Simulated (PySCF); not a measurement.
**How methods differ on the ionisation energy of Mt⁷⁵⁺**

Mt⁷⁵⁺ [Ar] 3d10 4s2 4p4 [4p1/2^2 4p3/2^2, M_J = 2] → Mt⁷⁶⁺ [Ar] 3d10 4s2 4p3 [4p1/2^2 4p3/2^1, M_J = 3/2], as a difference of total energies. Calculation: PySCF 2.14, in an uncontracted even-tempered set (15 s from 16 bohr⁻², ratio 2.8; 14 p from 21 bohr⁻², ratio 2.8; 9 d from 38 bohr⁻², ratio 2.8; 4 f from 88 bohr⁻², ratio 3); the two-component X2C-1e Hamiltonian. Correlated levels: [Ne] frozen; the 70 highest virtual spinors dropped. "Screened" scales the spin-orbit matrix elements by Boettger's factors to mimic the two-electron term; Breit and QED terms are absent.

| method | ionisation energy (eV) |
| --- | --- |
| GHF (screened spin-orbit) | 6021.7 |
| GMP2 (screened spin-orbit) | 6022.6 |

Breit and QED terms and the two-electron picture change are absent.

The labels give the starting determinants; with spin-orbit coupling the two ends relaxed to ⟨J²⟩ = 6.00, ⟨L²⟩ = 3.67, ⟨S²⟩ = 1.70 and ⟨J²⟩ = 3.75, ⟨L²⟩ = 2.93, ⟨S²⟩ = 1.73.

For comparison: 6030 ± 100 eV (theoretical estimate listed by NIST; NIST Atomic Spectra Database, ionization energies).
